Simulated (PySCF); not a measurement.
C₃HBrClF, SMILES FC(Br)=C=CCl. Heavy atoms are numbered as in [F:1][C:2]([Br:3])=[C:4]=[CH:5][Cl:6]. Hydrogens are named by the atom that carries them.

The structure is a stationary point at PBE-D3(BJ)/def2-SVP. The structure was generated by enumeration, and PubChem lists no compound with its InChIKey, so it may never have been made.

Calculation: PySCF with PBE/def2-TZVP.

ESP charges are fitted to the potential on shells at 1.4 to 2.0 van der Waals radii. Atomic charges (e), one atom of each kind:

```tsv
atom	ESP fit	meta-Löwdin	IAO
F1	-0.04	-0.20	-0.21
C2	-0.03	0.21	0.19
Br3	0.01	0.03	0.07
C4	0.11	-0.09	(withheld)
C5 (CH)	-0.27	-0.10	-0.15
Cl6	0.00	-0.01	(withheld)
H on C5	0.22	0.16	(withheld)
```

Q: What belongs in the gaps? (Estimate from the structure and the level; the computed values follow.)

A: 
- C4, IAO: -0.09
- Cl6, IAO: 0.01
- H on C5, IAO: 0.19

Computed Mayer and Wiberg (Löwdin basis) orders of the bonds:
| bond | Mayer | Wiberg |
|---|---|---|
| F1–C2 | 1.15 | 1.79 |
| C2–Br3 | 1.23 | 1.62 |
| C2–C4 | 1.70 | 1.99 |
| C4–C5 | 1.87 | 2.08 |
| C5–Cl6 | 1.18 | 1.72 |
